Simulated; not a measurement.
Reactions of `OC([SiH3])([SiH3])S`.

Calculated with an electronic-structure code (gas phase, PBE0-D4/def2-TZVP geometries, no zero-point term in ΔE). CCSD(T)/CBS adds triple-zeta CCSD(T) − MP2 to the extrapolated MP2 energy (def2 sets, frozen cores). This one scheme is used for every species. For As outer-core shells are correlated without core-valence functions, which leaves a few kJ/mol of doubt a bond. Scalar relativity is left out up to krypton. One conformer a species, not always the lowest.

Task: Order these by ΔE at CCSD(T)/CBS, lowest first. (Best estimate.)
A. `OC([SiH3])([SiH3])S` + `CC=N` → `C/C=N\[SiH3]` + `OC([SiH3])S`
B. `OC([SiH3])([SiH3])S` + `N[AsH2]` → `[SiH3]N[AsH2]` + `OC([SiH3])S`
C. `OC([SiH3])([SiH3])S` + `NC(O)(F)F` → `NC(F)(F)O[SiH3]` + `OC([SiH3])S`
D. `OC([SiH3])([SiH3])S` + `[F][AlH][S][SiH3]` → `[SiH3][AlH][S][SiH3]` + `OC(F)([SiH3])S`
E. `OC([SiH3])([SiH3])S` + `B[SiH](F)F` → `B[Si](F)(F)[SiH3]` + `OC([SiH3])S`
F. `OC([SiH3])([SiH3])S` + `C[SiH2][AlH][OH]` → `C[SiH2][AlH][O][SiH3]` + `OC([SiH3])S`
G. `OC([SiH3])([SiH3])S` + H₂ → `OC([SiH3])S` + SiH₄

Result: F (-101.5 kJ/mol), C (-78.2 kJ/mol), B (-49.5 kJ/mol), A (-22.8 kJ/mol), G (-13.9 kJ/mol), E (+15.6 kJ/mol), D (+228.5 kJ/mol).

Largest T1 diagnostic: 0.013, for `B[Si](F)(F)[SiH3]`.

Wall-clock times of runs on species here (2 to 14 atoms): PBE0-D4/def2-TZVP relaxation (17 runs), 0.15 s to 2.2 min each; PBE0-D4/def2-TZVP vibrational analysis (13 runs), 0.15 s to 3.2 min each. They ran on 2 to 4 threads of various AMD EPYC, Arm Neoverse and Intel Xeon processors (where recorded). Some hosts were shared, and the program was a development build.
